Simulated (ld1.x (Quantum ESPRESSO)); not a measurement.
## Scattering properties, TM potential for Ni (Z = 28)

```json
{"Element": "nickel", "Generator": "ld1.x (Quantum ESPRESSO) 7.5", "Type": "norm-conserving Troullier–Martins (Kleinman–Bylander form)", "Functional": "PBE", "Relativity": "fully relativistic", "Frozen core": "[Ne] 3s2", "Valence charge": "16", "Reference configuration": "3p6 3d8 4s2 4p0", "Partial waves": "3p (bound): rc 0.90 bohr; 3d (bound): rc 0.85 bohr; 4s (bound): rc 2.15 bohr", "Local potential": "the s channel", "Core correction": "Bessel-smoothed model core inside 0.55 bohr"}
```

Open shells are filled in proportion to 2j + 1 (rel_dist='average').

The phase is arctan(r·u′/u) with u = r·R(r), unwrapped; energies in Ry, scanned from -7 to 5 Ry. A pole is an energy at which the radial function vanishes at the test radius. The pseudo phase is shifted by a multiple of π to meet the all-electron one at the reference energy, and phase errors are pseudo minus all-electron; the curves can meet again beyond the range given. Levels narrower than the energy grid can be missing from the lists of poles.

```tsv
channel	radius (bohr)	reference energy (Ry)	poles, all-electron	poles, pseudo	unbroken range about the reference energy with phases within 0.05 rad	phase error 1 Ry above the reference energy (rad)
s	2.34	-0.41	2.05	1.91	below 3.3	-0.006
p1/2	2.34	-5.35	-5.34, 3.19	-5.34	below -1.1	+0.002
p3/2	2.34	-5.19	-5.17, 3.26	-5.17	below -1.1	+0.003
d3/2	2.34	-0.66	-0.51	-0.51	below 0.6	+0.032
d5/2	2.34	-0.65	-0.49	-0.49	below 0.6	+0.033
```

Phases in the p1/2 channel:

```
E (Ry)  all-electron  pseudo
 -7.00         1.400   1.401
 -6.74         1.396   1.397
 -6.48         1.391   1.392
 -6.22         1.386   1.387
 -5.96         1.379   1.379
 -5.70         1.366   1.367
 -5.44         1.296   1.298
 -5.18        -1.737  -1.735
 -4.92        -1.760  -1.759
 -4.66        -1.771  -1.769
 -4.40        -1.780  -1.778
 -4.14        -1.789  -1.786
 -3.88        -1.798  -1.794
 -3.62        -1.808  -1.803
 -3.36        -1.818  -1.813
 -3.10        -1.830  -1.824
 -2.84        -1.843  -1.836
 -2.58        -1.859  -1.849
 -2.32        -1.877  -1.865
 -2.06        -1.899  -1.883
 -1.80        -1.925  -1.903
 -1.54        -1.957  -1.928
 -1.28        -1.997  -1.958
 -1.02        -2.051  -1.995
 -0.76        -2.125  -2.042
 -0.50        -2.231  -2.103
 -0.24        -2.395  -2.185
  0.02        -2.659  -2.301
  0.28        -3.069  -2.469
  0.54        -3.558  -2.719
  0.80        -3.948  -3.068
  1.06        -4.195  -3.466
  1.32        -4.349  -3.810
  1.58        -4.452  -4.054
  1.84        -4.524  -4.219
  2.10        -4.577  -4.333
  2.36        -4.620  -4.414
  2.62        -4.654  -4.475
  2.88        -4.683  -4.522
  3.14        -4.708  -4.560
  3.40        -4.731  -4.591
  3.66        -4.752  -4.617
  3.92        -4.772  -4.639
  4.18        -4.792  -4.658
  4.44        -4.812  -4.676
  4.70        -4.833  -4.691
  4.96        -4.856  -4.706
```

Run time: the calculation behind this took 2 s of wall time on one thread (processor not recorded).
